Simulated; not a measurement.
Results of a calculation; reference values are marked as such.
Correlation energies from several functionals, in hartree. Species: Ac+ [Rn] 7s2; Rn3+ [Hg] 6p3; Hg [Hg]; Lr2+ [Rn] 5f14 7s1; Mc [Rn] 5f14 6d10 7s2 7p3. Code: a radial shooting solver on a logarithmic mesh with Libxc functionals. Model: non-relativistic Kohn-Sham, exchange-only PBE, spin-polarised, spherical densities, point nucleus. Every spin shell is full or empty, so the densities are truly spherical. Functionals are evaluated on that one density, not self-consistently.

\begin{tabular}{lrrrrr}
functional & Ac+ & Rn3+ & Hg & Lr2+ & Mc \\ \hline
PW92 & -9.2502 & -8.8234 & -8.3189 & -11.004 & -12.514 \\
VWN5 & -9.2864 & -8.8593 & -8.3526 & -11.047 & -12.562 \\
Wigner & -4.7462 & -4.4457 & -4.3248 & -5.4789 & -6.1763 \\
PBE & -5.4606 & -5.1940 & -4.8992 & -6.6286 & -7.6146 \\
PBEsol & -6.1096 & -5.8106 & -5.4845 & -7.3748 & -8.4569 \\
LYP & -4.7841 & -4.5506 & -4.3425 & -5.6490 & -6.3883 \\
AM05 & -8.7277 & -8.3286 & -7.8375 & -10.429 & -11.882 \\
OP (B88) & -4.6887 & -4.4626 & -4.2533 & -5.5715 & -6.3034 \\
TPSS & -5.4588 & -5.1896 & -4.8977 & -6.6235 & -7.6067 \\
revTPSS & -5.5061 & -5.2306 & -4.9408 & -6.6685 & -7.6595 \\
r2SCAN & -5.5288 & -5.2403 & -4.9575 & -6.7002 & -7.6682 \\
Tao-Mo & -5.3432 & -5.0810 & -4.7897 & -6.5115 & -7.4813 \\
\end{tabular}

Time and hardware: 5 timed runs behind this needed 0.42 to 0.82 s of wall time each (median 0.44 s), on one thread (processor not recorded).
